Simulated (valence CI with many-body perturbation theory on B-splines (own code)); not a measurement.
## E1 line list for Th57+

Computed by valence CI with perturbative core correlation (CI+MBPT): five valence electrons over a frozen Dirac-Fock core [Ar] 3d10, radial functions for each j: 11 s, 11 p, 10 d, 8 f, 5 g, 2 h, with the one-electron correlation potential Σ1 (screened to all orders), the two-electron term Σ2, the three-electron term Σ3, Breit, model QED; selected single and double excitations, second order for the rest, scaled by the run's own slope (own B-spline code, finite nucleus).

The last digits are not significant, and no measured levels were compared; by estimate large intervals hold to a few tenths of a per cent, small ones and those within an open d or f shell to about a per cent. Among the levels kept, up to 2000 cm⁻¹ of a level comes from second order outside the variational space, and about a tenth of that is noise between levels of different J, which matters for small intervals.

Lines 1 to 50 of 577 in falling wavelength, among levels below 8181.8 × 10³ cm⁻¹, chosen from the strongest by gf and those to the six lowest levels. Wavelengths and rates use the calculated energies. Electric multipoles are in the length gauge, E1 and E2 with the static RPA response of the core. Weak lines are less certain than strong ones. Lines between different terms over intervals too small for the method are left out, as are lines whose strength nearly cancels. Where a level lies close to another of its J and parity, the split of strength between their lines is uncertain. The highest levels of a list are the least certain.

Levels are named by their leading jj configuration (3d3/2^4 stands for four electrons in 3d with j = 3/2), which in mixed levels can hold well under half, so a name can repeat and another be missing. Letters in brackets count levels of one name in rising energy.

```tsv
λ vac (nm)	Upper	Lower	A (s⁻¹)	S (a.u.)
10.74	(4s 4p1/2^2 4d3/2^2) J=5/2	(4s^2 4p1/2 4d3/2^2) J=3/2	1.33e+10	4.87e-02
10.43	(4s 4p1/2 4p3/2^2 4d3/2) J=7/2 [a]	(4s^2 4p3/2^2 4d3/2) J=5/2	8.62e+09	3.86e-02
10.21	(4s 4p1/2^2 4p3/2 4d3/2) J=7/2	(4s^2 4p1/2 4p3/2 4d3/2) J=5/2 [b]	1.38e+10	5.79e-02
9.999	(4s 4p1/2^2 4d3/2 4d5/2) J=9/2	(4s^2 4p1/2 4d3/2 4d5/2) J=7/2 [b]	1.31e+10	6.46e-02
9.726	(4s 4p1/2 4p3/2^2 4d3/2) J=9/2	(4s^2 4p3/2^2 4d3/2) J=7/2	1.96e+10	8.92e-02
9.551	(4s 4p1/2^2 4p3/2 4f5/2) J=7/2 [a]	(4s^2 4p1/2 4p3/2 4f5/2) J=5/2 [c]	1.00e+10	3.45e-02
9.475	(4s 4p1/2^2 4d3/2^2) J=1/2	(4s^2 4p1/2 4d3/2^2) J=1/2	4.08e+10	3.42e-02
9.406	(4s 4p1/2^2 4p3/2 4d5/2) J=9/2	(4s^2 4p1/2 4p3/2 4d5/2) J=9/2	1.57e+10	6.44e-02
9.335	(4s 4p1/2^2 4p3/2 4d5/2) J=7/2 [a]	(4s^2 4p1/2 4p3/2 4d5/2) J=7/2 [b]	9.91e+09	3.18e-02
9.284	(4s 4p1/2^2 4p3/2 4f7/2) J=11/2	(4s^2 4p1/2 4p3/2 4f7/2) J=11/2	1.75e+10	8.31e-02
9.269	(4s 4p1/2 4p3/2^2 4d3/2) J=5/2 [c]	(4s^2 4p3/2^2 4d3/2) J=3/2 [b]	1.57e+10	3.69e-02
9.229	(4s 4p1/2^2 4p3/2 4d5/2) J=7/2 [a]	(4s^2 4p1/2 4p3/2 4d5/2) J=5/2 [b]	1.42e+10	4.40e-02
9.123	(4s 4p1/2^2 4p3/2^2) J=5/2	(4s^2 4p1/2 4p3/2^2) J=5/2	1.77e+10	3.99e-02
9.116	(4s 4p1/2^2 4p3/2 4f5/2) J=9/2	(4s^2 4p1/2 4p3/2 4f7/2) J=7/2 [a]	2.01e+10	7.52e-02
9.053	(4s 4p1/2 4p3/2^2 4d5/2) J=11/2	(4s^2 4p3/2^2 4d5/2) J=9/2	2.65e+10	1.17e-01
9.047	(4s 4p1/2^2 4d5/2^2) J=9/2	(4s^2 4p1/2 4d5/2^2) J=9/2	1.91e+10	6.99e-02
9.046	(4s 4p1/2^2 4p3/2 4f7/2) J=9/2 [a]	(4s^2 4p1/2 4p3/2 4f7/2) J=9/2 [b]	1.54e+10	5.64e-02
9.039	(4s 4p1/2^2 4d5/2^2) J=9/2	(4s^2 4p1/2 4d5/2^2) J=7/2	3.09e+10	1.13e-01
9.022	(4s 4p1/2^2 4p3/2 4f7/2) J=9/2 [a]	(4s^2 4p1/2 4p3/2 4f5/2) J=7/2 [b]	2.48e+10	8.98e-02
8.991	(4s 4p1/2^2 4d3/2^2) J=3/2	(4s^2 4p1/2 4d3/2^2) J=5/2	3.67e+10	5.26e-02
8.965	(4s 4p1/2^2 4p3/2 4f5/2) J=9/2	(4s^2 4p1/2 4p3/2 4f5/2) J=9/2	1.98e+10	7.05e-02
8.960	(4s 4p1/2^2 4p3/2 4f7/2) J=7/2 [a]	(4s^2 4p1/2 4p3/2 4f7/2) J=5/2 [a]	1.49e+10	4.25e-02
8.919	(4s 4p1/2^2 4d3/2 4d5/2) J=7/2 [a]	(4s^2 4p1/2 4d3/2 4d5/2) J=5/2	1.31e+10	3.68e-02
8.918	(4s 4p1/2^2 4p3/2 4f7/2) J=11/2	(4s^2 4p1/2 4p3/2 4f7/2) J=9/2 [a]	3.05e+10	1.28e-01
8.884	(4s 4p1/2 4p3/2^2 4d5/2) J=9/2 [b]	(4s^2 4p3/2^2 4d5/2) J=7/2	2.73e+10	9.44e-02
8.861	(4s 4p1/2^2 4p3/2 4d5/2) J=9/2	(4s^2 4p1/2 4p3/2 4d5/2) J=7/2 [a]	3.00e+10	1.03e-01
8.850	(4s 4p1/2 4p3/2^2 4d5/2) J=7/2 [e]	(4s^2 4p3/2^2 4d5/2) J=5/2 [b]	2.83e+10	7.76e-02
8.799	(4s 4p1/2^2 4p3/2 4d3/2) J=7/2	(4s^2 4p1/2 4p3/2 4d3/2) J=7/2	2.22e+10	5.98e-02
8.797	(4s 4p1/2^2 4p3/2 4d5/2) J=5/2 [a]	(4s^2 4p1/2 4p3/2 4d5/2) J=5/2 [a]	2.29e+10	4.61e-02
8.780	(4s 4p1/2^2 4d5/2^2) J=5/2	(4s^2 4p1/2 4d5/2^2) J=5/2	2.58e+10	5.17e-02
8.779	(4s 4p1/2^2 4p3/2 4d3/2) J=5/2 [a]	(4s^2 4p1/2 4p3/2 4d3/2) J=5/2 [a]	2.20e+10	4.40e-02
8.774	(4s 4p1/2^2 4d3/2 4d5/2) J=7/2 [a]	(4s^2 4p1/2 4d3/2 4d5/2) J=7/2 [a]	2.32e+10	6.18e-02
8.770	(4s 4p1/2^2 4d5/2^2) J=5/2	(4s^2 4p1/2 4d5/2^2) J=3/2	3.07e+10	6.14e-02
8.762	(4s 4p1/2^2 4d3/2 4d5/2) J=5/2 [a]	(4s^2 4p1/2 4d3/2 4d5/2) J=5/2	2.03e+10	4.04e-02
8.757	(4s 4p1/2^2 4p3/2 4f5/2) J=7/2 [a]	(4s^2 4p1/2 4p3/2 4f5/2) J=7/2 [a]	1.94e+10	5.15e-02
8.739	(4s 4p1/2^2 4p3/2 4f7/2) J=3/2	(4s^2 4p1/2 4p3/2 4f7/2) J=5/2 [b]	3.67e+10	4.84e-02
8.697	(4s 4p1/2^2 4p3/2 4f5/2) J=7/2 [a]	(4s^2 4p1/2 4p3/2 4f5/2) J=5/2 [a]	1.49e+10	3.87e-02
8.677	(4p1/2^2 4p3/2^3) J=3/2	(4s 4p1/2 4p3/2^3) J=3/2 [b]	2.46e+10	3.17e-02
8.673	(4s 4p1/2^2 4p3/2^2) J=5/2	(4s^2 4p1/2 4p3/2^2) J=3/2	2.55e+10	4.92e-02
8.648	(4s 4p1/2^2 4d3/2 4d5/2) J=9/2	(4s^2 4p1/2 4d3/2 4d5/2) J=9/2	2.48e+10	7.93e-02
8.645	(4s 4p1/2^2 4p3/2 4d5/2) J=7/2 [b]	(4s^2 4p1/2 4p3/2 4d5/2) J=5/2 [b]	1.33e+10	3.40e-02
8.639	(4s 4p1/2^2 4d5/2^2) J=1/2	(4s^2 4p1/2 4d5/2^2) J=1/2	6.16e+10	3.92e-02
8.636	(4s 4p1/2^2 4p3/2 4d5/2) J=5/2 [a]	(4s^2 4p1/2 4p3/2 4d5/2) J=3/2 [a]	2.94e+10	5.61e-02
8.626	(4s 4p1/2 4p3/2^3) J=5/2	(4s^2 4p3/2^3) J=3/2	2.90e+10	5.52e-02
8.622	(4s 4p1/2^2 4d3/2 4d5/2) J=5/2 [a]	(4s^2 4p1/2 4d3/2 4d5/2) J=7/2 [a]	1.70e+10	3.22e-02
8.593	(4s 4p1/2^2 4p3/2 4f7/2) J=5/2 [a]	(4s^2 4p1/2 4p3/2 4f7/2) J=7/2 [b]	2.37e+10	4.46e-02
8.569	(4s 4p1/2^2 4p3/2 4d5/2) J=1/2	(4s^2 4p1/2 4p3/2 4d5/2) J=3/2 [b]	4.73e+10	2.94e-02
8.553	(4s 4p1/2^2 4p3/2 4f5/2) J=7/2 [b]	(4s^2 4p1/2 4p3/2 4f7/2) J=7/2 [b]	1.30e+10	3.20e-02
8.552	(4s 4p1/2^2 4d3/2^2) J=5/2	(4s^2 4p1/2 4d3/2^2) J=5/2	3.19e+10	5.90e-02
8.540	(4s 4p1/2 4p3/2^2 4d5/2) J=5/2 [e]	(4s^2 4p3/2^2 4d5/2) J=3/2	1.57e+10	2.89e-02
```

Run time: the run behind this took 5.2 min (wall time) on one thread of Arm Neoverse V1. The host was shared, so the time is rough.
